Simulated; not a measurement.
Isolated molecules relaxed with PBE0-D4/def2-TZVP; ΔE leaves out vibrations. CCSD(T)/CBS is the MP2 limit (def2-TZVPP, def2-QZVPP) plus CCSD(T) − MP2 in def2-TZVPP, frozen cores. For Ge outer-core shells are correlated without core-valence functions, which leaves a few kJ/mol of doubt a bond. Scalar relativity is left out up to krypton. Each species was taken in one conformer, which may not be the lowest. Close contacts that the SMILES don't draw, and that count in the energies: S···B 2.24 Å in `CBC(C)=S`.

`C[BH][GeH2][F]` + `C[SiH2]C(C)=S` → `CBC(C)=S` + `C[SiH2][GeH2][F]`  (redistribution)

```tsv
level	ΔE (kJ/mol)
MP2/def2-QZVPP	-52.9
HF/CBS(def2)	-33.8
```

Q: What does CCSD(T)/CBS give? (An estimate is asked.)

A: Computed: -49.1 kJ/mol. The listed levels differ from it by -3.8, 15.3 kJ/mol.

Largest T1 diagnostic among the species: 0.018.

In def2-TZVPP, CCSD(T) changes the Hartree–Fock value by −16.5 kJ/mol (the triples alone add −4.7 kJ/mol) and MP2 changes it by −19.8 kJ/mol. From PBE to PBE0 (25 % exact exchange), in def2-TZVPP and without D4, ΔE moves by +7.0 kJ/mol.

CCSD(T)/CBS has its own doubt, a few kJ/mol and more with outer-core shells, so smaller differences from it don't rank the levels.

Wall times of runs on species here (10 to 13 atoms): PBE0-D4/def2-TZVPP single point (4 runs), 2.4 to 3.2 s each; PBE0-D4/def2-TZVP vibrational analysis (2 runs), 2.4 to 3.2 min each. They ran on 4 threads of Arm Neoverse V1 or Arm Neoverse V2 (where recorded). Some hosts were shared, and the program was a development build.
